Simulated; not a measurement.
Input (RI-MP2/def2-TZVPP): A basis named .json is the Basis Set Exchange file of that set.

Input:
```yaml
crystal:
  periodic: [false, false, false]
  atoms:
    - {symbol: B, position_ang: [-0.00000000, -0.00000000, -1.12599825]}
    - {symbol: Cl, position_ang: [0.00000000, 0.00000000, 0.46627717]}
    - {symbol: H, position_ang: [-0.00000000, -0.00000000, -2.29672064]}
basis:
  gaussian:
    orbitals: def2-TZVPP
    fitting: {mean_field: def2-universal-jkfit, correlation: def2-TZVPP-RIFIT.json}
total_charge: 1
magnetization: {spin_polarized: false}
correlation: {method: mp2, electrons: outside_noble_gas}
```

Output:

```
WARN dft: RAYON_NUM_THREADS=1 ignored (pool sized by the plan → 1); use --threads N
Functional definition: HF
integrals: 0.02 GiB planned
221 factors; integrals over basis functions are off by at most 1.4e0 eV
229 factors; integrals over basis functions are off by at most 7.9e-1 eV
mean field: 0.10 GiB planned
mean field evaluation 1: about -13182.0663 eV, gradient 2.3e1 eV
mean field evaluation 2: about -13183.2722 eV, gradient 1.1e1 eV
mean field evaluation 4: about -13183.5259 eV, gradient 4.6e-1 eV
mean field evaluation 8: about -13183.5267 eV, gradient 1.8e-6 eV
mean field -13183.52673885 eV, -484.4856715373 hartree, gradient 1.8e-6 eV, S^2 0.000000; 0 other end points of the search recorded, 0 dependent functions left out
6 core orbitals not correlated
reference -13183.52673885 eV, -484.4856715373 hartree; 5, 5 occupied and 76, 76 virtual orbitals, 229 factors
second order -7.05328337 eV of doubles, -0.00000000 eV of singles
Total energy: -13190.58002221 eV, -484.7448749201 hartree
```
